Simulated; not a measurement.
Reaction (formal exchange of groups at the Sb–S bond): `[CH3][SbH][SH]` + CH₃SH → `[CH3][SbH][CH2]S` + H₂S

Calculated with an electronic-structure code (gas phase, PBE0-D4/def2-TZVP geometries, no zero-point term in ΔE). CCSD(T)/CBS is the MP2 limit (def2-TZVPP, def2-QZVPP) plus CCSD(T) − MP2 in def2-TZVPP, frozen cores. This one scheme is used for every species. DFT in def2-TZVPP. B3LYP here is the variant with VWN-RPA as its local correlation; programs differ in this. Elements past krypton have def2 core potentials. For Sb outer-core shells are correlated without core-valence functions, which leaves a few kJ/mol of doubt a bond. One conformer a species, not always the lowest.

```tsv
level	ΔE (kJ/mol)	difference from CCSD(T)/CBS
PBE-D4	72.1	5.3
r2SCAN-D4	74.7	7.9
B3LYP-D4	74.0	7.2
ωB97M-V	71.4	4.6
B2PLYP	74.4	7.6
PBE	76.7	9.9
r2SCAN	76.1	9.3
B3LYP	81.3	14.5
HF/def2-TZVPP	88.3	21.5
MP2/def2-TZVPP	62.1	-4.7
SCS-MP2/def2-TZVPP	65.7	-1.1
CCSD/def2-TZVPP	66.0	-0.8
MP2/def2-QZVPP	64.4	-2.4
SCS-MP2/def2-QZVPP	68.1	1.3
HF/CBS(def2)	89.2	22.4
CCSD/CBS(def2)	69.5	2.7
CCSD(T)/CBS	66.8	0
```

Largest T1 diagnostic among the species: 0.012.

In def2-TZVPP, CCSD(T) changes the Hartree–Fock value by −25.0 kJ/mol (the triples alone add −2.7 kJ/mol) and MP2 changes it by −26.2 kJ/mol. The D4 term adds −7.3 kJ/mol with B3LYP and −4.1 kJ/mol with PBE0; it sums over pairs of atoms, weighted by their polarisabilities, and B3LYP, whose exchange is more repulsive, gets the larger term.

CCSD(T)/CBS has its own doubt, a few kJ/mol and more with outer-core shells, so smaller differences from it don't rank the levels.

Wall times of runs on species here (3 to 11 atoms): B97M-V/def2-TZVPP single point (3 runs), 0.55 to 12 s each; B3LYP-D4/def2-TZVPP single point (4 runs), 0.25 to 5.5 s each; CCSD(T)/def2-QZVPP single point (2 runs), 8 to 14 s each; CCSD(T)/def2-TZVPP single point (4 runs), 0.3 s to 3.2 min each. They ran on 2 to 4 threads of various Arm Neoverse and Intel Xeon processors (where recorded). Some hosts were shared with other jobs. The program was a development build.
